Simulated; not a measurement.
Question: Numerical settings for the thorium ion Th76+, [Ne] 3s2 3p2. Calculated with a radial shooting solver on a logarithmic mesh with Libxc functionals: Dirac Kohn-Sham, PBEsol, spin-unpolarised, spherical densities, finite nucleus; open shells fill j = l - 1/2 first; Fermi nuclear charge, rms radius 5.7848 fm. The defaults (mesh step 0.008 in ln r, mesh end at 40 bohr or more with all orbitals vanishing there, Anderson mixing 0.5 over 9 steps, residual threshold near 1e-9 with the energy settled to 1e-9 hartree or 1e-11 of itself, here a cap of 84 iterations) give E = -18901.506 hartree and 3p1/2 at -10738.5 eV in 13 iterations. Run on one thread of a shared host, so times are rough (Arm Neoverse V1): 0.05 s of CPU time, 0.05 s wall, 13 iterations on 2189 mesh points. One setting is changed at a time: mesh step in ln r 0.005; mesh step in ln r 0.02; mesh step in ln r 0.012; mesh end (bohr) 1; mesh end (bohr) 2; residual threshold 1e-13; residual threshold 1e-05; mixing 0.05; linear mixing, mixing 0.05; linear mixing, mixing 0.5; mixing history 20; iteration cap 3. Which runs fail to converge, and which converge to a wrong energy?

Answer: Not converged within the cap: linear mixing, mixing 0.05; iteration cap 3. No run marked as converged misses the energy by more than 1 mhartree.
